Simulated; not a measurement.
Isolated molecules relaxed with PBE0-D4/def2-TZVP; ΔE leaves out vibrations. CCSD(T)/CBS is the MP2 limit (def2-TZVPP, def2-QZVPP) plus CCSD(T) − MP2 in def2-TZVPP, frozen cores. Functionals use def2-TZVPP. B3LYP here is the variant with VWN-RPA as its local correlation; programs differ in this. For Ga, Se outer-core shells are correlated without core-valence functions, which leaves a few kJ/mol of doubt a bond. Scalar relativity is left out up to krypton. One conformer a species, not always the lowest.

Consider the redistribution: `C[SiH]([SiH3])[SeH]` + `F[CH2][GaH][SH]` → `[SiH3][CH2][GaH][SH]` + `C[SiH](F)[SeH]`.

(1) Is it downhill or uphill in electronic energy at CCSD(T)/CBS, and by how much? (Estimate.)

(2) What do these levels give: PBE0, B3LYP, MP2/def2-TZVPP, HF/def2-QZVPP, HF/CBS(def2), CCSD/CBS(def2)? (Estimate.)

Largest T1 diagnostic among the species: 0.013.

Answers

(1) The program gave: Downhill: ΔE = -266.9 kJ/mol.

(2) The calculation gave: PBE0 -242.5, B3LYP -248.8, MP2/def2-TZVPP -280.2, HF/def2-QZVPP -271.8, HF/CBS(def2) -272.2, CCSD/CBS(def2) -268.6 kJ/mol.

From PBE to PBE0 (25 % exact exchange), in def2-TZVPP and without D4, ΔE moves by −12.2 kJ/mol.

Wall times of runs on species here (8 to 12 atoms): PBE0-D4/def2-TZVPP single point (4 runs), 0.95 to 4.9 s each; CCSD(T)/def2-TZVPP single point (4 runs), 23 s to 5.2 min each. They ran on 4 threads of various AMD EPYC and Arm Neoverse processors. The hosts were shared, and the program was a development build.
